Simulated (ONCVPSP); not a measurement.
**arsenic: ONCV pseudisation with PBE, fully relativistic reference atom.**

The input file (ONCVPSP 4.0.1):

```
# ATOM AND REFERENCE CONFIGURATION
# atsym  z   nc   nv     iexc    psfile
  As 33.00    4    4        4      upf
#
#   n    l    f
    1    0    2.00
    2    0    2.00
    2    1    6.00
    3    0    2.00
    3    1    6.00
    3    2   10.00
    4    0    2.00
    4    1    1.00
#
# PSEUDOPOTENTIAL AND OPTIMIZATION
# lmax
    2
#
#   l,   rc,      ep,       ncon, nbas, qcut
    0    1.30    0.00    4    7    4.60
    1    0.90    0.00    4    7   16.10
    2    0.65    0.00    4    9   25.70
#
# LOCAL POTENTIAL
# lloc, lpopt,  rc(5),   dvloc0
    2    5    0.65    0.00
#
# VANDERBILT-KLEINMAN-BYLANDER PROJECTORs
# l, nproj, debl
    0    3    3.80
    1    2    3.40
    2    0    0.60
#
# MODEL CORE CHARGE
# icmod, fcfact, rcfact
    3    2.75    1.45
#
# LOG DERIVATIVE ANALYSIS
# epsh1, epsh2, depsh
   -7.00    5.00    0.04
#
# OUTPUT GRID
# rlmax, drl
    6.00    0.01
#
# TEST CONFIGURATIONS
# ncnf
    4
# nvcnf
#   n    l    f
    4
    3    1    6.00
    3    2   10.00
    4    0    2.00
    4    1    3.00
#
    4
    3    1    6.00
    3    2   10.00
    4    0    2.00
    4    1    2.00
#
    4
    3    1    6.00
    3    2   10.00
    4    0    2.00
    4    1    0.00
#
    4
    3    1    6.00
    3    2   10.00
    4    0    1.00
    4    1    3.00
#
```

Command:

```bash
oncvpspr.x < As.dat > As.out
```

Resulting log (shortened: citation, most of the input echo, consistency checks and plot data are left out):

```
ONCVPSP  (Optimized Norm-Conservinng Vanderbilt PSeudopotential)
relativistic version 4.0.1

#   n    l    f        energy (Ha)
    1    0    2.00    -4.3134652D+02
    2    0    2.00    -5.5402406D+01
    2    1    6.00    -4.8238270D+01    -4.9582089D+01
    3    0    2.00    -7.7759565D+00
    3    1    6.00    -5.6356220D+00    -5.8202848D+00
    3    2   10.00    -2.2648980D+00    -2.2917724D+00
    4    0    2.00    -1.2289960D+00
    4    1    1.00    -8.2819568D-01    -8.4293896D-01

Reference configufation results
  iterations    20
  all-electron total energy (Ha)   -2.25993301D+03

Begin loop to  construct optimized pseudo wave functions
and semi-local pseudopoentials for all angular momenta

   Wellstate for l =  0  n =  6 kap= -1
     eigenvalue =   2.5710
     asymptotic potential =   3.0710
     half-point radius =  2.5651

   Wellstate for l =  0  n =  7 kap= -1
     eigenvalue =   6.3710
     asymptotic potential =   6.8710
     half-point radius =  2.5032

Calculating optimized projector #   1

 for l=   0

    Fraction of norm inside rc  0.200367
    Optimizing pswf for qcut=   4.61 a_B^-1,  ecut=  10.61 Ha
    Residual kinetic energy error=  4.21D-03 Ha

    Energy error per electron        Cutoff
         Ha          eV             Ha
         0.01000     0.27211        7.19
         0.00100     0.02721       59.58
         0.00010     0.00272       75.54
         0.00001     0.00027      110.97

Calculating optimized projector #   2

 for l=   0

    Fraction of norm inside rc  0.051395
    Optimizing pswf for qcut=   4.61 a_B^-1,  ecut=  10.61 Ha
    Residual kinetic energy error=  2.15D-02 Ha

    Energy error per electron        Cutoff
         Ha          eV             Ha
         0.01000     0.27211       11.81
         0.00100     0.02721       16.09
         0.00010     0.00272       45.12
         0.00001     0.00027      101.20

Calculating optimized projector #   3

 for l=   0

    Fraction of norm inside rc  0.035147
    Optimizing pswf for qcut=   4.61 a_B^-1,  ecut=  10.61 Ha
    Residual kinetic energy error=  2.45D-01 Ha

    Energy error per electron        Cutoff
         Ha          eV             Ha
         0.01000     0.27211       15.99
         0.00100     0.02721       19.78
         0.00010     0.00272       70.58
         0.00001     0.00027      124.84

Calculating optimized projector #   1

 for l=   1

    Fraction of norm inside rc  0.872069
    Optimizing pswf for qcut=  16.10 a_B^-1,  ecut= 129.63 Ha
    Residual kinetic energy error=  9.55D-08 Ha

    Energy error per electron        Cutoff
         Ha          eV             Ha
         0.01000     0.27211       53.15
         0.00100     0.02721       67.56
         0.00010     0.00272       80.22
         0.00001     0.00027       91.58

Calculating optimized projector #   2

 for l=   1

    Fraction of norm inside rc  0.037658
    Optimizing pswf for qcut=  16.10 a_B^-1,  ecut= 129.63 Ha
    Residual kinetic energy error=  4.74D-08 Ha

    Energy error per electron        Cutoff
         Ha          eV             Ha
         0.01000     0.27211       39.58
         0.00100     0.02721       54.26
         0.00010     0.00272       66.95
         0.00001     0.00027       76.89

Calculating optimized projector #   1

 for l=   1

    Fraction of norm inside rc  0.881557
    Optimizing pswf for qcut=  16.10 a_B^-1,  ecut= 129.63 Ha
    Residual kinetic energy error=  9.19D-08 Ha

    Energy error per electron        Cutoff
         Ha          eV             Ha
         0.01000     0.27211       55.84
         0.00100     0.02721       70.82
         0.00010     0.00272       84.66
         0.00001     0.00027       96.83

Calculating optimized projector #   2

 for l=   1

    Fraction of norm inside rc  0.037983
    Optimizing pswf for qcut=  16.10 a_B^-1,  ecut= 129.63 Ha
    Residual kinetic energy error=  4.19D-08 Ha

    Energy error per electron        Cutoff
         Ha          eV             Ha
         0.01000     0.27211       41.36
         0.00100     0.02721       56.82
         0.00010     0.00272       70.14
         0.00001     0.00027       81.07

Calculating optimized projector #   1

 for l=   2

    Fraction of norm inside rc  0.558243
    Optimizing pswf for qcut=  25.70 a_B^-1,  ecut= 330.32 Ha
    Residual kinetic energy error=  3.26D-07 Ha

    Energy error per electron        Cutoff
         Ha          eV             Ha
         0.01000     0.27211      198.74
         0.00100     0.02721      239.22
         0.00010     0.00272      271.67
         0.00001     0.00027      297.07

Calculating optimized projector #   1

 for l=   2

    Fraction of norm inside rc  0.563322
    Optimizing pswf for qcut=  25.70 a_B^-1,  ecut= 330.32 Ha
    Residual kinetic energy error=  3.39D-07 Ha

    Energy error per electron        Cutoff
         Ha          eV             Ha
         0.01000     0.27211      199.45
         0.00100     0.02721      239.81
         0.00010     0.00272      272.14
         0.00001     0.00027      297.44

Construct Vanderbilt / Kleinmman-Bylander projectors

B matrix Hermiticity error, ll=  0  kap= -1
   1   2   -2.2556D-04
   1   3    4.4811D-04
   2   3    1.4685D-04

  Orthonormal projector coefficients  5.2410E+01  8.1300E+00 -5.1177E+00

B matrix Hermiticity error, ll=  1  kap= -2
   1   2    8.4472D-04

  Orthonormal projector coefficients  3.7873E+01  4.6284E+00

B matrix Hermiticity error, ll=  1  kap=  1
   1   2    8.9116D-04

  Orthonormal projector coefficients  3.7807E+01  4.9608E+00

 Orthonormal scalar projector coefficients, l =  1
  3.7846E+01  4.7412E+00  2.5067E-03  7.7540E-05

 Orthonormal spin-orbit projector coefficients, l =  1
 -6.9524E-01  4.6163E-01  6.2746E-02 -6.9275E-03

 Orthonormal scalar projector coefficients, l =  2

 Orthonormal spin-orbit projector coefficients, l =  2

Model core correction analysis
  based on d2Exc/dn_idn_j

d2excae - all-electron derivatives

   -3.297570D-02   -2.731542D-02   -3.293658D-03   -2.094084D-03
   -2.731547D-02   -2.766154D-02   -5.519536D-03   -3.485761D-03
   -3.293484D-03   -5.519182D-03   -3.425637D-02   -3.157210D-02
   -2.093983D-03   -3.485421D-03   -3.157051D-02   -3.353487D-02

d2excps - pseudofunction derivatives with no core correction

   -4.836639D-02   -4.414906D-02   -3.614972D-03   -2.869888D-03
   -4.414919D-02   -4.245007D-02   -6.608610D-03   -4.801612D-03
   -3.614468D-03   -6.607743D-03   -4.165282D-02   -3.790427D-02
   -2.869626D-03   -4.800816D-03   -3.790192D-02   -4.010001D-02

rms 2nd derivative error    8.687467E-03

rmatch, rhocmatch    0.2862  170.9540

Teter function model core charge with specified parameters

d2excps - pseudofunction derivatives with core correction

   -4.682660D-02   -4.203581D-02   -3.611797D-03   -2.711914D-03
   -4.203600D-02   -3.974112D-02   -6.600320D-03   -4.601440D-03
   -3.611294D-03   -6.599453D-03   -4.165285D-02   -3.790359D-02
   -2.711651D-03   -4.600638D-03   -3.790123D-02   -4.008499D-02

rms 2nd derivative error    7.724611E-03

Pseudoatom total energy -263.083840

Diagnostic tests using Vanderbilt-Kleinman-Bylander pseudopotentials
  relativistic with J = L +/- 1/2 projectors

   l  kap   rcore       rmatch      e in        delta e    norm test   slope test

   0  -1   1.3002338   1.3397117  -1.2289960   0.0000008   1.0000567   1.0000454
run_diag_r: lschvkbbe ERROR   2   0  -1  60  2.57100402E+00  2.26390362E+00
   0  -1   1.3002338   1.3397117   2.5710040  -0.3071004   0.1132357   0.1391161
run_diag_r: lschvkbbe ERROR   3   0  -1  60  6.37100402E+00  5.68390362E+00
   0  -1   1.3002338   1.3397117   6.3710040  -0.6871004   0.3195366   0.1703766

   1  -2   0.9027025   0.9301105  -5.6356220  -0.0000071   1.0002718   1.0003223
   1   1   0.9027025   0.9301105  -5.8202848   0.0000340   1.0002899   1.0003004
   1  -2   0.9027025   0.9301105  -0.8281957   0.0000274   1.0001483   1.0001098
   1   1   0.9027025   0.9301105  -0.8429390   0.0000667   1.0002065   1.0001732

   2  -3   0.6535122   0.6733542  -2.2648980  -0.0106760   1.0002844   0.9927621
   2   2   0.6535122   0.6733542  -2.2917724   0.0161985   0.9995728   1.0109082

Diagnostic tests using Vanderbilt-Kleinman-Bylander pseudopotentials
  relativistic with scalar and spin-orbit non-local projectors

   l  kap   rcore       rmatch      e in        delta e    norm test   slope test

   0  -1   1.3002338   1.3397117  -1.2289960   0.0000008   1.0000567   1.0000454
run_diag_r: lschvkbbe ERROR   2   0  -1  60  2.57100402E+00  2.26390362E+00
   0  -1   1.3002338   1.3397117   2.5710040  -0.3071004   0.1132357   0.1391161
run_diag_r: lschvkbbe ERROR   3   0  -1  60  6.37100402E+00  5.68390362E+00
   0  -1   1.3002338   1.3397117   6.3710040  -0.6871004   0.3195366   0.1703766

   1  -2   0.9027025   0.9301105  -5.6356220  -0.0007130   1.0003271   1.0002547
   1   1   0.9027025   0.9301105  -5.8202848  -0.0006752   1.0003441   1.0002379
   1  -2   0.9027025   0.9301105  -0.8281957   0.0000023   0.9999674   1.0000977
   1   1   0.9027025   0.9301105  -0.8429390   0.0000433   1.0000560   1.0001642

   2  -3   0.6535122   0.6733542  -2.2648980  -0.0106760   1.0002844   0.9927621
   2   2   0.6535122   0.6733542  -2.2917724   0.0161985   0.9995728   1.0109082

Ghost test for J = L + 1/2

 Testing for bound ghosts
   n   l    E NL Schr. Eq   E Basis Diag.   E Cutoff

       0                       -7.956088    153.49  WARNING - GHOST(-)
   1   0       -1.228995       -1.210966    153.49

   2   1       -5.635629       -5.635482    274.15
   3   1       -0.828168       -0.408284    274.15

 Testing for highly-localized positive-energy ghosts
       l    <radius>/rc     E Basis Diag.   E Cutoff

       0        0.173117        6.015815    153.49  WARNING - GHOST(+)

Ghost test for J = L - 1/2

 Testing for bound ghosts
   n   l    E NL Schr. Eq   E Basis Diag.   E Cutoff

       0                       -7.956088    153.49  WARNING - GHOST(-)
   1   0       -1.228995       -1.210966    153.49

   2   1       -5.820251       -5.820114    274.15
   3   1       -0.842872       -0.440886    274.15

 Testing for highly-localized positive-energy ghosts
       l    <radius>/rc     E Basis Diag.   E Cutoff

       0        0.173117        6.015815    153.49  WARNING - GHOST(+)

Test configuration 0

   n   l kap    f        eae           eps        diff
   1   0  -1  2.0000 -431.34651627
   2   0  -1  2.0000  -55.40240597
   2   1  -2  4.0000  -48.23826994
   2   1   1  2.0000  -49.58208897
   3   0  -1  2.0000   -7.77595655
   3   1  -2  4.0000   -5.63562196   -5.63562903   -7.07E-06
   3   1   1  2.0000   -5.82028477   -5.82025080    3.40E-05
   3   2  -3  6.0000   -2.26489796   -2.27557392   -1.07E-02
   3   2   2  4.0000   -2.29177245   -2.27557392    1.62E-02
   4   0  -1  2.0000   -1.22899599   -1.22899523    7.58E-07
   4   1  -2  0.6667   -0.82819568   -0.82816826    2.74E-05
   4   1   1  0.3333   -0.84293896   -0.84287229    6.67E-05

    Total energies and differences
      AE_ref= -2.25993301E+03  AE_tst= -2.25993301E+03  dif=  0.00E+00
      PS_ref= -2.63083840E+02  PS_tst= -2.63083840E+02  dif=  3.41E-13
      PSP excitation error= -3.41E-13

Test configuration 1

   n   l kap    f        eae           eps        diff
   1   0  -1  2.0000 -430.54879483
   2   0  -1  2.0000  -54.61373365
   2   1  -2  4.0000  -47.44851454
   2   1   1  2.0000  -48.79217574
   3   0  -1  2.0000   -6.99107648
   3   1  -2  4.0000   -4.85092663   -4.84884674    2.08E-03
   3   1   1  2.0000   -5.03550466   -5.03329881    2.21E-03
   3   2  -3  6.0000   -1.48245285   -1.49074627   -8.29E-03
   3   2   2  4.0000   -1.50922419   -1.49074627    1.85E-02
   4   0  -1  2.0000   -0.53252267   -0.53273470   -2.12E-04
   4   1  -2  2.0000   -0.18764904   -0.18763205    1.70E-05
   4   1   1  1.0000   -0.19767011   -0.19762986    4.03E-05

    Total energies and differences
      AE_ref= -2.25993301E+03  AE_tst= -2.26092798E+03  dif= -9.95E-01
      PS_ref= -2.63083840E+02  PS_tst= -2.64078754E+02  dif= -9.95E-01
      PSP excitation error= -5.55E-05

Test configuration 2

   n   l kap    f        eae           eps        diff
   1   0  -1  2.0000 -430.91198344
   2   0  -1  2.0000  -54.97405190
   2   1  -2  4.0000  -47.80918828
   2   1   1  2.0000  -49.15290040
   3   0  -1  2.0000   -7.35021272
   3   1  -2  4.0000   -5.21002723   -5.20883223    1.20E-03
   3   1   1  2.0000   -5.39462700   -5.39334238    1.28E-03
   3   2  -3  6.0000   -1.84086805   -1.85014157   -9.27E-03
   3   2   2  4.0000   -1.86767185   -1.85014157    1.75E-02
   4   0  -1  2.0000   -0.85814310   -0.85828733   -1.44E-04
   4   1  -2  1.3333   -0.48618688   -0.48617124    1.56E-05
   4   1   1  0.6667   -0.49847690   -0.49843129    4.56E-05

    Total energies and differences
      AE_ref= -2.25993301E+03  AE_tst= -2.26059164E+03  dif= -6.59E-01
      PS_ref= -2.63083840E+02  PS_tst= -2.63742441E+02  dif= -6.59E-01
      PSP excitation error= -2.93E-05

Test configuration 3

   n   l kap    f        eae           eps        diff
   1   0  -1  2.0000 -431.84079095
   2   0  -1  2.0000  -55.88659927
   2   1  -2  4.0000  -48.72362322
   2   1   1  2.0000  -50.06761474
   3   0  -1  2.0000   -8.25581636
   3   1  -2  4.0000   -6.11515779   -6.11661570   -1.46E-03
   3   1   1  2.0000   -6.29994181   -6.30141736   -1.48E-03
   3   2  -3  6.0000   -2.74178395   -2.75423823   -1.25E-02
   3   2   2  4.0000   -2.76877432   -2.75423823    1.45E-02
   4   0  -1  2.0000   -1.63260097   -1.63226625    3.35E-04
   4   1  -2  0.0000   -1.20229059   -1.20229059    0.00E+00
   4   1   1  0.0000   -1.21967931   -1.21967931    0.00E+00

    Total energies and differences
      AE_ref= -2.25993301E+03  AE_tst= -2.25891475E+03  dif=  1.02E+00
      PS_ref= -2.63083840E+02  PS_tst= -2.62065658E+02  dif=  1.02E+00
      PSP excitation error=  8.45E-05

Test configuration 4

   n   l kap    f        eae           eps        diff
   1   0  -1  2.0000 -430.97589469
   2   0  -1  2.0000  -55.03559019
   2   1  -2  4.0000  -47.87061133
   2   1   1  2.0000  -49.21433101
   3   0  -1  2.0000   -7.41314383
   3   1  -2  4.0000   -5.27266167   -5.26521395    7.45E-03
   3   1   1  2.0000   -5.45729985   -5.44950357    7.80E-03
   3   2  -3  6.0000   -1.90185793   -1.90491883   -3.06E-03
   3   2   2  4.0000   -1.92871655   -1.90491882    2.38E-02
   4   0  -1  1.0000   -0.89138466   -0.89206187   -6.77E-04
   4   1  -2  2.0000   -0.51257710   -0.51250548    7.16E-05
   4   1   1  1.0000   -0.52541641   -0.52531969    9.67E-05

    Total energies and differences
      AE_ref= -2.25993301E+03  AE_tst= -2.26022040E+03  dif= -2.87E-01
      PS_ref= -2.63083840E+02  PS_tst= -2.63370745E+02  dif= -2.87E-01
      PSP excitation error= -4.86E-04
```

Note: ghosts flagged at negative energy: s at -216.5 eV; GHOST(+) flagged for s at 163.7 eV. A true bound ghost makes a file unfit for plane-wave use. The potential misses its own reference levels by up to 0.4 eV.

The run took about 4.4 s on one core of a shared server CPU.
